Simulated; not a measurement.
Q: The mean radii <r> (bohr) of the occupied orbitals of an atom or ion are listed with their occupations. All-electron calculation, scalar-relativistic Kohn-Sham, XLYP, spin-polarised, spherical densities, finite nucleus; Fermi nuclear charge, rms radius of each element as measured or else 0.836 A^(1/3) + 0.57 fm. Program: a radial shooting solver on a logarithmic mesh with Libxc functionals.

orbital  occ.       <r>
1s up       1  0.009468
1s down     1  0.009468
2s up       1   0.03979
2s down     1   0.03979
2p up       3   0.04059
2p down     3   0.04059
3s up       1    0.1042
3s down     1    0.1042
3p up       3    0.1145
3p down     3    0.1145
3d up       5    0.1059
3d down     5    0.1059
4s up       1    0.2221
4s down     1    0.2221
4p up       3    0.2511
4p down     3    0.2511
4d up       5    0.2595
4d down     5    0.2595
4f up       7    0.2458
4f down     7    0.2458
5s up       1    0.4370
5s down     1    0.4370
5p up       3    0.5082
5p down     3    0.5082
5d up       5    0.5719
5d down     5    0.5719
6s up       1    0.8826
6s down     1    0.8826
5f up       7    0.6725
5f down     7    0.6725
6p up       3     1.105
6p down     3     1.105
6d up       5     1.552
6d down     5     1.541
7s up       1     2.181
7s down     1     2.166
7p up       2     3.581

Name the element and its charge. Open shells, if any, are filled with parallel spins first.

A: Z = 114, flerovium, charge 0: Fl in [Rn] 5f14 6d10 7s2 7p2. The 1s radius gives Z: for a bare nucleus <r> = (2 gamma + 1)/(2Z) with gamma = sqrt(1 - (Z/c)^2), 0.009254 bohr for Z = 114, and screening makes it slightly larger (0.009468 here). The occupations add up to 114, and the charge is Z minus that.

The run behind this needed 0.5 s of wall time on one thread (processor not recorded).
